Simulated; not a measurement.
Results at the PBE0-D4/def2-TZVP geometry: LUMO energy (ωB97M-V/def2-TZVPP) 2.41 eV; LUMO energy (B3LYP/def2-TZVPP) 0.38 eV; LUMO energy (PBE/def2-TZVPP) -0.33 eV.

Each molecule was computed in one conformer, which needn't be the lowest.

Problem. Which molecule gave them?
A. `C[SiH](C)C#N`
B. `F[SiH2][SeH]`
C. `N[Si]([SiH3])(Cl)O[SiH3]`
D. `CO[Si](OC)(OC)SC`

Solution. D. The others give `C[SiH](C)C#N`: 1.69, -0.42, -1.16; `N[Si]([SiH3])(Cl)O[SiH3]`: 1.59, -0.25, -0.91; `F[SiH2][SeH]`: 1.61, -0.49, -1.09.

B3LYP here is the variant with VWN-RPA as its local correlation; programs differ in this.

Wall-clock times of runs on species here: PBE0-D4/def2-TZVP vibrational analysis (2 runs), 82 s to 2.3 min each. They ran on 2 to 4 threads (processor not recorded). Development build of the program.
